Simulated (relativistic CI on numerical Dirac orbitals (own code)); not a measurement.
**Ts⁵⁰⁺: sensitivity of the levels to the model**

Base calculation: Dirac-Coulomb-Breit CI, KLI orbitals optimised for each configuration, model QED (radiative potential, 1s self-energy scaled to tabulated hydrogen-like ionisation energies up to Z = 110 and extrapolated), unscaled Slater integrals.

Configurations in the expansion (outside the closed core [Kr] 4d10): 4f14.5s2.5p5, 4f14.5s2.5p4.5d, 4f14.5s.5p6, 4f14.5s2.5p4.5f, 4f14.5s.5p5.5d, 4f14.5s2.5p4.5g, 4f14.5s.5p5.5f, 4f14.5s2.5p3.5d.5f, 4f14.5s2.5p4.6s, 4f14.5s.5p5.5g, 4f13.5s2.5p6, 4f14.5s.5p4.5d2. Double excitations out of closed p, d and f shells are left out; levels of such configurations are missing from the list, as are those of other unlisted configurations, and high levels can miss mixing partners.

Variants: (1) P86 correlation estimate; (2) Breit term removed; (3) one mean potential for all configurations. Shifts of the energy above 4f14.5s2.5p5 2P°_3/2, in eV, for the lowest level and the first level of each name with at least 55 % of one term (blank where a level changes its place among those of its configuration and J or its character, or is not in the variant):

```csv
Level,Base,Δ(1),Δ(2),Δ(3)
4f14.5s2.5p5 2P°_3/2,0.000,0.000,0.000,0.000
4f14.5s2.5p4.5d 2D_3/2,192.731,+0.215,+0.457,-0.276
4f14.5s2.5p4.5d 4F_9/2,236.651,+0.215,+1.337,-0.273
4f14.5s2.5p4.5d 2P_1/2,241.430,+0.214,+1.282,-0.272
4f14.5s2.5p4.5d 2D_5/2,249.524,+0.215,+1.253,-0.275
4f14.5s2.5p5 2P°_1/2,357.638,+0.001,+3.692,-0.055
4f14.5s2.5p4.5f 4D°_1/2,477.554,+0.338,+1.843,-0.457
4f14.5s.5p6 2S_1/2,486.432,+0.129,+1.648,-0.193
4f14.5s2.5p4.5f 4G°_11/2,491.376,+0.339,+2.347,-0.459
4f14.5s2.5p4.5f 2F°_7/2,499.441,+0.339,+2.255,-0.456
4f14.5s2.5p4.5d 4D_1/2,532.204,+0.215,+4.170,-0.267
4f14.5s2.5p4.5d 2G_7/2,540.831,+0.217,+4.273,-0.269
4f14.5s2.5p4.5d 2G_9/2,596.189,+0.217,+5.064,-0.268
4f14.5s2.5p4.6s 2S_1/2,608.374,+1.224,+0.736,-0.747
```

At this charge energies of transitions that change n are usually good to better than 1 %, and those within a shell (Δn = 0) to a few per cent.

Ionisation energy from the two ground configurations alone: base 2243.98 eV; P86 correlation estimate 2245.76 eV; Breit term removed 2246.59 eV.

LS names give the leading component of a level, which can be under half, so a name can repeat, a term be missing and a line seem to break the LS rules.

Cost: 4 timed runs behind this took 0.86 to 1.6 s of wall time each, on one thread of Arm Neoverse N1. The hosts were shared, so the times are rough.
